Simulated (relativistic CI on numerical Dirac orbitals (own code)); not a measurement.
**Forbidden transitions in Fr66+**

Method of calculation: Dirac-Coulomb-Breit CI, KLI orbitals optimised for each configuration, QED by a radiative potential, unscaled Slater integrals (own radial code, finite nucleus).

CI space (outside the closed core [Ne]): 3s2 3p6 3d3, 3s2 3p5 3d4, 3s 3p6 3d4, 3s2 3p6 3d2 4s, 3s2 3p6 3d2 4p, 3s2 3p6 3d2 4d, 3s2 3p5 3d3 4s, 3s2 3p6 3d2 4f, 3s2 3p5 3d3 4p, 3s 3p6 3d3 4s, 3s2 3p6 3d 4s 4p, 3p6 3d4 4p, 3s 3p6 3d3 4p, 3s2 3p6 3d2 5s, 3s2 3p6 3d2 5p, 3s2 3p6 3d 4p 4d, 3s2 3p6 3d2 5d, 3s2 3p6 3d2 5f, 3s2 3p6 3d2 5g, 3s 3p6 3d2 4s 4p, 3s2 3p6 3d2 6s, 3p6 3d5, 3p5 3d6, 3p5 3d5 4s, 3s2 3p6 3d 4s2, 3s2 3p6 4s2 4p, 3s2 3p6 4s2 4d, 3p6 3d4 4s, 3p5 3d4 4s2, 3s2 3p6 3d 4s 4d, 3s2 3p6 4s 4p 4d, 3s2 3p6 4s 4d2, 3s2 3p5 3d 4s2 4d, 3s2 3p6 3d 4p2, 3s2 3p6 4s 4p2, 3s2 3p6 4p3, 3s2 3p6 4p2 4d, 3s2 3p5 3d 4s 4p2, 3s2 3p6 3d 4d2, 3s2 3p6 4p 4d2, 3s2 3p6 4d3, 3s2 3p5 3d 4s 4d2, 3s 3p6 3d2 4s2, 3s 3p6 3d 4s2 4p, 3s 3p6 3d 4s2 4d. Double excitations out of closed p, d and f shells are left out; levels of such configurations are missing from the list, as are those of other unlisted configurations, and high levels can miss mixing partners. These lack a partner that the ground configuration has and come out too high: 3s2 3p5 3d3 4p.

```csv
λ vac (nm),Lower,Upper,Type,A (s⁻¹),gf,Branching (%)
0.41306,3s2 3p6 3d3 2D_3/2 [1],3s2 3p6 3d2 4s 4P_1/2 [266],E2,3.51e+10,1.79e-04,24.7
0.41593,3s2 3p6 3d3 4F_5/2 [2],3s2 3p6 3d2 4s 4F_5/2 [271],E2,9.76e+09,1.52e-04,6.7
0.41612,3s2 3p6 3d3 4F_5/2 [2],3s2 3p6 3d2 4s 4F_7/2 [270],E2,2.75e+10,5.72e-04,21.3
0.41719,3s2 3p6 3d3 4P_3/2 [3],3s2 3p6 3d2 4s 4F_7/2 [270],E2,1.16e+10,2.41e-04,9.0
0.41720,3s2 3p6 3d3 2D_3/2 [1],3s2 3p6 3d2 4s 2F_5/2 [264],E2,4.47e+10,7.00e-04,29.1
0.41747,3s2 3p6 3d3 2D_3/2 [1],3s2 3p6 3d2 4s 4F_3/2 [263],E2,1.54e+10,1.61e-04,13.2
0.41750,3s2 3p6 3d3 2H_9/2 [4],3s2 3p6 3d2 4s 4F_5/2 [271],E2,2.27e+10,3.57e-04,15.6
0.41770,3s2 3p6 3d3 2H_9/2 [4],3s2 3p6 3d2 4s 4F_7/2 [270],E2,7.43e+09,1.55e-04,5.8
0.43898,3s2 3p6 3d3 4F_5/2 [2],3s2 3p6 3d2 4s 2F_5/2 [264],E2,1.05e+10,1.82e-04,6.8
0.43920,3s2 3p6 3d3 4F_7/2 [8],3s2 3p6 3d2 4s 4F_5/2 [271],E2,4.13e+10,7.16e-04,28.4
0.43928,3s2 3p6 3d3 4F_5/2 [2],3s2 3p6 3d2 4s 4F_3/2 [263],E2,2.84e+10,3.29e-04,24.4
0.43941,3s2 3p6 3d3 4F_7/2 [8],3s2 3p6 3d2 4s 4F_7/2 [270],E2,1.96e+10,4.54e-04,15.2
0.44032,3s2 3p6 3d3 4F_9/2 [9],3s2 3p6 3d2 4s 4F_7/2 [270],E2,2.36e+10,5.49e-04,18.3
0.44048,3s2 3p6 3d3 4P_3/2 [3],3s2 3p6 3d2 4s 4F_3/2 [263],E2,2.60e+10,3.02e-04,22.3
0.44074,3s2 3p6 3d3 2H_9/2 [4],3s2 3p6 3d2 4s 2F_5/2 [264],E2,5.16e+10,9.02e-04,33.6
0.44094,3s2 3p6 3d3 2G_7/2 [5],3s2 3p6 3d2 4s 2F_5/2 [264],E2,2.79e+10,4.89e-04,18.2
0.44125,3s2 3p6 3d3 2G_7/2 [5],3s2 3p6 3d2 4s 4F_3/2 [263],E2,2.04e+10,2.38e-04,17.5
0.44129,3s2 3p6 3d3 4P_3/2 [10],3s2 3p6 3d2 4s 4F_5/2 [271],E2,2.68e+10,4.70e-04,18.4
0.44149,3s2 3p6 3d3 2D_5/2 [7],3s2 3p6 3d2 4s 4P_1/2 [266],E2,8.22e+10,4.80e-04,57.9
0.44206,3s2 3p6 3d3 2H_11/2 [11],3s2 3p6 3d2 4s 4F_7/2 [270],E2,1.41e+10,3.31e-04,10.9
```

Terms are leading LS components. Brackets give the number of a level in order of energy, since labels repeat. The list gives strong lines, with weight on those to low levels, among the lowest 400 of 4747 levels, so that lines to higher ones, which can be the strongest, are missing. Levels whose partners in the same complex of configurations lie outside the list can be far off, and so can their lines. Rates are taken at the computed energies, electric ones in the length gauge.

At this charge energies of transitions that change n are usually good to better than 1 %, and those within a shell (Δn = 0) to a few per cent.

LS names give the leading component of a level, which can be under half, so a name can repeat, a term be missing and a line seem to break the LS rules.

The run behind this took 3.7 s of wall time on one thread of Intel Xeon 6975P-C (Granite Rapids). The host was shared with other jobs, which can slow a run.
